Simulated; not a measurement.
A set of 12 reactions (redistribution), with CCSD(T)/CBS values in kJ/mol:

| reaction | ΔE |
| --- | --- |
| `O[Si]1(Cl)CO1` + `NC(S)O[SiH3]` → `N[Si]1(Cl)CO1` + `OC(S)O[SiH3]` | 43.5 |
| `NB1[SiH2]B1F` + `O[SiH2][SiH3]` → `NB1B[SiH2]1` + `O[SiH](F)[SiH3]` | -100.7 |
| `NB(N)Cl` + `BO[SiH3]` → `NBCl` + `NBO[SiH3]` | -40.9 |
| `BN[SiH2]O` + `[OH][Cd][Cl]` → `BN[SiH2]Cl` + `[OH][Cd][OH]` | 116.7 |
| `O[SiH2][SiH](F)S` + `[NH2][SnH2][OH]` → `O[SiH](F)S` + `[NH2][SnH2][SiH2]O` | -131.4 |
| `O[SiH2][SiH](F)S` + `FB(F)S` → `O[SiH2]B(F)F` + `F[SiH](S)S` | 11.4 |
| `[SiH3][O][Al]([Cl])[Br]` + `[SiH3]O[SiH2]S` → `[SiH3][O][AlH][Br]` + `[SiH3]O[SiH](S)Cl` | 51.5 |
| `C[CH2][In]([F])[SH]` + `C[N](C)[Zr]([F])([F])[NH]C(C)(C)C` → `C[CH2][In]([SH])[N](C)C` + `CC(C)(C)[NH][Zr]([F])([F])[F]` | -47.6 |
| `[Cl][GeH]([Cl])[Br]` + `[CH3][GeH2][F]` → `[Cl][GeH2][Br]` + `[CH3][GeH]([F])[Cl]` | -17.1 |
| `BC1[SiH2][Se]1` + `NC(F)=[Se]` → `BC(N)=[Se]` + `FC1[SiH2][Se]1` | 31.4 |
| `[SiH3]N[SiH2]O[SiH3]` + `[OH][GeH2][SH]` → `[SiH3]N[SiH2]S` + `[OH][GeH2][O][SiH3]` | 57.2 |
| `C[O][Al]([SH])[SH]` + `[OH][Cd][O][SiH3]` → `[SiH3][O][Al]([SH])[SH]` + `C[O][Cd][OH]` | 4.8 |

Calculated with an electronic-structure code (gas phase, PBE0-D4/def2-TZVP geometries, no zero-point term in ΔE). CBS: MP2 limit from def2 TZ/QZ plus the TZ coupled-cluster correction, frozen cores. This one scheme is used for every species. DFT in def2-TZVPP. B3LYP here is the variant with VWN-RPA as its local correlation; programs differ in this. Elements past krypton have def2 core potentials. For Br, Cd, Ge, In, Se, Sn, Zr outer-core shells are correlated without core-valence functions, which leaves a few kJ/mol of doubt a bond. Scalar relativity is left out up to krypton. Each species was taken in one conformer, which may not be the lowest. Close contacts that the SMILES don't draw, and that count in the energies: Se···B 2.27 Å in `BC(N)=[Se]`.

Q: Give the mean, mean absolute and largest difference (level minus CCSD(T)/CBS, kJ/mol) for: PBE-D4, r2SCAN-D4, PBE0-D4, B3LYP-D4, B2PLYP, PBE, r2SCAN, PBE0, MP2/def2-TZVPP, CCSD/def2-TZVPP, HF/def2-QZVPP, SCS-MP2/def2-QZVPP, HF/CBS(def2), MP2/CBS(def2). (An estimate is asked.)

A: the program gave:
| level | mean | mean absolute | largest |
| --- | --- | --- | --- |
| PBE-D4 | -1.3 | 7.9 | 19.9 |
| r2SCAN-D4 | -0.2 | 3.7 | 8.9 |
| PBE0-D4 | 0.3 | 3.9 | 14.2 |
| B3LYP-D4 | 0.5 | 3.1 | 5.9 |
| B2PLYP | 0.0 | 1.1 | -2.7 |
| PBE | -1.4 | 7.8 | 22.1 |
| r2SCAN | -0.4 | 3.5 | 9.3 |
| PBE0 | 0.2 | 3.7 | 16.0 |
| MP2/def2-TZVPP | -0.9 | 3.1 | -8.8 |
| CCSD/def2-TZVPP | 1.2 | 1.9 | 4.3 |
| HF/def2-QZVPP | 6.2 | 8.0 | 31.6 |
| SCS-MP2/def2-QZVPP | 0.3 | 2.1 | 7.1 |
| HF/CBS(def2) | 6.2 | 8.1 | 31.5 |
| MP2/CBS(def2) | -1.2 | 3.0 | -10.4 |

The largest T1 diagnostic in the set is 0.018, for `BC(N)=[Se]` (customary mark 0.02).

CCSD(T)/CBS is a level of theory with its own doubt, and the functionals carry their triple-zeta basis error, so these figures describe this set and don't rank the functionals.

Wall-clock times of runs on species here (4 to 27 atoms): PBE-D4/def2-TZVPP single point (47 runs), 0.5 to 20 s each on 2 to 11 threads, plus one NVIDIA H100 GPU for 4 of the runs; CCSD(T)/def2-QZVPP single point, 3.7 s on one NVIDIA H100 GPU, with 2 threads; B3LYP-D4/def2-TZVPP single point (47 runs), 0.7 to 15 s each on 2 to 11 threads, plus one NVIDIA H100 GPU for 4 of the runs; MP2/def2-QZVPP single point (46 runs), 1.9 to 51 s each on 2 to 11 threads, plus one NVIDIA H100 GPU for 5 of the runs; PBE0-D4/def2-TZVP relaxation (47 runs), 7.5 s to 7.6 min each on 2 to 11 threads, plus one NVIDIA H100 GPU for 5 of the runs; PBE0-D4/def2-TZVP vibrational analysis (34 runs), 11 s to 6.2 min each on 2 to 4 threads. They ran on various AMD EPYC, Arm Neoverse and Intel Xeon processors (where recorded). Some hosts and some GPUs were shared, so the times are rough. The program was a development build.
